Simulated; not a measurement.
## Ligand exchange: C3H9BO + H2O → C2H7BO2 + CH4

Species: C3H9BO `CCB(C)O`, singlet; H2O (water) `O`, singlet; C2H7BO2 (ethylboronic acid) `CCB(O)O`, singlet; CH4 (methane) `C`, singlet. The partners trade CH3 for OH: B–CH3 and H–OH bonds give way to B–OH and H–CH3.

Shapes, held fixed at every level: PBE0-D4/def2-TZVP. Flexible molecules stand in one conformer, not always the lowest. Programs: an electronic-structure code. The zero-point and thermal change to 298 K, harmonic and unscaled (PBE0-D4/def2-TZVP), is +2.9 kJ/mol.

Problem. Estimate ΔH(298 K) of this reaction.

Solution. The highest level, CCSD(T)/CBS estimate, gives ΔH(298 K) = -127.6 kJ/mol; the levels span -153.0 to -127.5. The column of differences is taken from that level and isn't an error. No measured value is set beside it here. The CBS estimate extrapolates MP2 from def2-TZVPP and def2-QZVPP and adds CCSD(T) − MP2 in the triple-zeta set, cores frozen. Core time is wall time times threads, on shared x86 and Arm servers, and rough.

```tsv
level	kind	ΔH(298 K) (kJ/mol)	less CCSD(T)/CBS estimate	core time (sum over the molecules)
SPW92/def2-TZVPP	LDA	-131.8	-4.2	21 s
PBE-D4/def2-TZVPP	GGA	-127.5	+0.1	38 s
wB97M-V/def2-TZVPP	range-separated hybrid	-132.9	-5.3	2.4 min
MP2/def2-TZVPP	perturbation theory	-131.8	-4.2	–
CCSD/def2-SVP	coupled cluster or CI	-153.0	-25.4	–
CCSD(T)/def2-TZVPP	coupled cluster or CI	-132.0	-4.4	37 min
CCSD(T)/CBS estimate	coupled cluster or CI	-127.6	0.0	43 min
```

Time and hardware: 24 of the runs behind this (inputs of 3 to 14 atoms) needed 0.15 s to 4.5 min of wall time each (median 1.9 s), on 2 to 4 threads of Arm Neoverse V2 or Intel Xeon at 2.5 GHz (where recorded). Among them: PBE-D4/def2-TZVPP single point (4 runs), 0.25 to 4.8 s each; PBE0-D4/def2-TZVP vibrational analysis (4 runs), 0.8 s to 4.5 min each. This isn't a like-for-like benchmark. Some hosts were shared, and the program was a development build.
